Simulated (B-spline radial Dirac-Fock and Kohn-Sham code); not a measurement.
Atomic SCF run for Bk

ΔSCF core binding energies without Breit or QED terms, calculated with an atomic code on a B-spline grid. Keys: rel is the Hamiltonian (dirac, or spin-free x2c and nr, where L3 and M5 stand for the whole 2p and 3d shells), method is hf or an exchange,correlation pair (spin-unpolarised, also for the hole states), nuc the nuclear model, radius_factor scales its radius, rmax is the box in bohr, h the logarithmic mesh step, order the B-spline order, points the quadrature points per cell, c_factor scales the speed of light, and damp, ndamp, maxit and tol steer the iteration. The run stops when the commutator error falls below 10·tol·max(1, Z/10), or the numerical noise floor, and the energy has settled to about 1e-8 Ha; the virial ratio is −V/T.

Input (task.json):

```json
{"items": [{"Z": 97, "q": 0, "cfg": [[1, 0, 2], [2, 0, 2], [2, 1, 6], [3, 0, 2], [3, 1, 6], [3, 2, 10], [4, 0, 2], [4, 1, 6], [4, 2, 10], [4, 3, 14], [5, 0, 2], [5, 1, 6], [5, 2, 10], [5, 3, 9], [6, 0, 2], [6, 1, 6], [7, 0, 2]], "A": 247, "rrms": 5.8153, "do": "settings", "holes": ["K", "L3", "M5"],
  "settings": [{"rel": "dirac", "method": "pw91,pw91", "nuc": "fermi", "radius_factor": 1.0, "rmax": 45.0, "h": 0.3, "order": 8, "points": 10, "c_factor": 1.0, "maxit": 60, "damp": 0.5, "ndamp": 3, "tol": 1e-08}]}]}
```

Command: `python xray2_run.py task.json out`

Ground-state iterations:

```
iter   energy (Ha)        error
   1   -32172.34027854  4.37e+00
   2   -32185.52691358  1.01e+00
   3   -32200.44365413  2.06e-01
   4   -32201.41731515  7.78e-02
   5   -32191.74759562  3.57e-01
   6   -32201.21461538  1.10e-01
   7   -32201.47441161  5.40e-02
   8   -32201.52141046  3.84e-02
   9   -32201.57148206  9.28e-03
  10   -32201.57534324  1.55e-03
  11   -32201.57543054  9.25e-05
  12   -32201.57543108  2.03e-05
  13   -32201.57543109  8.84e-07
```

The ground state converged in 13 iterations, with total energy -32201.57543 Ha, virial ratio 1.79310 and highest orbital energy -2.90 eV. ΔSCF binding energies: K (1s) 132551.0 eV, L3 (2p3/2) 19449.1 eV, M5 (3d5/2) 4109.4 eV.
